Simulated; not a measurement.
Ta5+, configuration [Kr] 4d10 4f14 5s1 5p6 5d1 (not the ground configuration).

All-electron calculation, scalar-relativistic Kohn-Sham, r2SCAN, spin-polarised, spherical densities, finite nucleus; open shells are filled with parallel spins first (spin-orbit coupling, left out, can overturn this in heavy ions); meta-GGA in the generalised Kohn-Sham scheme; Fermi nuclear charge, rms radius 5.3507 fm. Program: a radial shooting solver on a logarithmic mesh with Libxc functionals.

Energy parts (hartree):
part                       energy
total                 -15596.3859
kinetic                17131.6922
electron-nucleus      -38360.4291
Hartree                 5946.0042
exchange-correlation    -313.6532

Orbitals (lengths in bohr, moments of r in powers of bohr; <r^-3> diverges for s and p1/2; r(90%) holds 90 % of the orbital's charge):
\begin{tabular}{lrrrrr}
orbital & occ. & eigenvalue (hartree) & r(90%) & <r^-3> & <r^4> \\ \hline
1s up & 1 & -2480.627 & 0.0340 & - & 6.214e-07 \\
1s down & 1 & -2480.622 & 0.0340 & - & 6.214e-07 \\
2s up & 1 & -429.0575 & 0.122 & - & 0.00009390 \\
2s down & 1 & -429.0509 & 0.122 & - & 0.00009390 \\
2p up & 3 & -376.2136 & 0.115 & 18750 & 0.00007337 \\
2p down & 3 & -376.2074 & 0.115 & 18750 & 0.00007337 \\
3s up & 1 & -100.4093 & 0.300 & - & 0.003453 \\
3s down & 1 & -100.4065 & 0.300 & - & 0.003452 \\
3p up & 3 & -84.61577 & 0.306 & 4172 & 0.003708 \\
3p down & 3 & -84.61236 & 0.306 & 4172 & 0.003708 \\
3d up & 5 & -66.15414 & 0.288 & 537.2 & 0.002881 \\
3d down & 5 & -66.14868 & 0.288 & 537.2 & 0.002881 \\
4s up & 1 & -22.50607 & 0.659 & - & 0.08203 \\
4s down & 1 & -22.49445 & 0.658 & - & 0.08189 \\
4p up & 3 & -17.30377 & 0.709 & 956.0 & 0.1092 \\
4p down & 3 & -17.29214 & 0.708 & 955.9 & 0.1088 \\
4d up & 5 & -10.60867 & 0.785 & 105.2 & 0.1632 \\
4d down & 5 & -10.59338 & 0.783 & 105.4 & 0.1615 \\
5s up & 1 & -5.00231 & 1.54 & - & 2.463 \\
5s down & 0 & -4.89802 & 1.55 & - & 2.470 \\
5p up & 3 & -3.68389 & 1.77 & 146.5 & 4.261 \\
5p down & 3 & -3.58483 & 1.78 & 145.7 & 4.314 \\
4f up & 7 & -3.21111 & 1.05 & 17.43 & 0.5628 \\
4f down & 7 & -3.18438 & 1.03 & 17.61 & 0.5383 \\
5d up & 1 & -2.08274 & 2.35 & 10.90 & 12.95 \\
5d down & 0 & -2.00023 & 2.37 & 10.63 & 13.39 \\
\end{tabular}

The highest occupied level is 5d up at -56.674 eV. The configuration is held as typed, so some empty levels lie below it. Summed over all electrons, <r^2> = 27.41 bohr^2, which gives a Langevin (diamagnetic) susceptibility term of -21.7 x 10^-6 cm^3/mol. Spin moment in Bohr magnetons: 2.

Timing: the run behind this took 0.25 s of wall time on one thread (processor not recorded).
